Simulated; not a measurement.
A set of 12 reactions (ligand exchange), with CCSD(T)/CBS values in kJ/mol:

```csv
reaction,ΔE
`O=C=N[SiH2]F` + PH₃ → `F[SiH2]P` + `N=C=O`,84.5
`F[CH]([SiH3])[AlH][SiH3]` + `[OH][GeH]` → `[SiH3][O][GeH]` + `F[CH2][AlH][SiH3]`,-98.8
`[BH2][SnH2][C]#C` + `C[SiH](N)Cl` → `BN[SiH](C)Cl` + `C#[C][SnH3]`,-142.1
`[OH][AlH2]` + `C=C[SiH2]S` → `C=C[SiH2][S][AlH2]` + H₂O,10.4
`O[SiH2]OC(O)F` + `O[SiH](Cl)Cl` → `O[SiH2]O[SiH](Cl)Cl` + `OC(O)F`,-16.0
`[CH3][Al]([F])[S][SiH3]` + `N[SiH3]` → `[CH3][Al]([F])[NH][SiH3]` + `[SiH3]S`,15.0
`BNC(=N)F` + `[OH][GeH3]` → `B[O][GeH3]` + `N=C(N)F`,-21.1
`C[SiH](O)Br` + NH₃ → `C[SiH](N)Br` + H₂O,38.0
`[AlH2][SiH]1C[SiH2]1` + H₂Se → `[SeH][SiH]1C[SiH2]1` + `[AlH3]`,-10.0
`B[SiH2]O[SiH2]F` + `C=C=CN` → `BNC=C=C` + `F[SiH2]O[SiH3]`,-180.1
`BC1(B)C[SiH2]1` + `C=C[SiH2]N` → `BN[SiH2]C=C` + `BC1C[SiH2]1`,-95.4
`[SiH3]C(Cl)I` + `CC(O)O` → `CC(O)O[SiH3]` + `ClCI`,-77.7
```

Calculated with an electronic-structure code (gas phase, PBE0-D4/def2-TZVP geometries, no zero-point term in ΔE). CCSD(T)/CBS is the MP2 limit (def2-TZVPP, def2-QZVPP) plus CCSD(T) − MP2 in def2-TZVPP, frozen cores. This one scheme is used for every species. DFT in def2-TZVPP. B3LYP here is the variant with VWN-RPA as its local correlation; programs differ in this. Elements past krypton have def2 core potentials. For Br, Ge, I, Se, Sn outer-core shells are correlated without core-valence functions, which leaves a few kJ/mol of doubt a bond. Scalar relativity is left out up to krypton. Each species was taken in one conformer, which may not be the lowest.

**Question.** Give the mean, mean absolute and largest difference (level minus CCSD(T)/CBS, kJ/mol) for: PBE-D4, r2SCAN-D4, PBE0-D4, ωB97M-V, PBE, r2SCAN, PBE0, B3LYP, HF/def2-TZVPP, MP2/def2-TZVPP, SCS-MP2/def2-TZVPP, SCS-MP2/def2-QZVPP, MP2/CBS(def2), CCSD/CBS(def2). (Best estimate.)

**Answer.** The calculation gave: 
```tsv
level	mean	mean absolute	largest
PBE-D4	2.5	8.0	20.3
r2SCAN-D4	0.8	4.5	10.4
PBE0-D4	1.0	5.1	10.8
ωB97M-V	-0.5	2.9	-8.5
PBE	2.7	7.6	20.0
r2SCAN	0.9	4.6	10.3
PBE0	1.3	4.3	10.7
B3LYP	-1.3	6.7	19.6
HF/def2-TZVPP	-5.2	14.3	-39.1
MP2/def2-TZVPP	-1.4	3.4	-9.7
SCS-MP2/def2-TZVPP	-2.0	5.9	-10.6
SCS-MP2/def2-QZVPP	-2.0	5.1	-13.4
MP2/CBS(def2)	-1.1	3.2	-9.8
CCSD/CBS(def2)	-0.6	2.7	-7.4
```

The largest T1 diagnostic in the set is 0.018, for `N=C=O` (customary mark 0.02).

CCSD(T)/CBS is a level of theory with its own doubt, and the functionals carry their triple-zeta basis error, so these figures describe this set and don't rank the functionals.

Wall times of runs on species here (3 to 13 atoms): PBE-D4/def2-TZVPP single point (47 runs), 0.25 to 10 s each on 2 to 4 threads, plus one NVIDIA H100 GPU for one of the runs; B97M-V/def2-TZVPP single point (36 runs), 0.55 to 21 s each on 2 to 4 threads; MP2/def2-QZVPP single point (35 runs), 4.9 to 61 s each on 2 to 4 threads, plus one NVIDIA H100 GPU for one of the runs; PBE0-D4/def2-TZVP vibrational analysis (35 runs), 0.8 s to 6.6 min each on 2 to 4 threads, plus one NVIDIA H100 GPU for one of the runs. They ran on various AMD EPYC, Arm Neoverse and Intel Xeon processors (where recorded). Some hosts and some GPUs were shared, and the program was a development build.
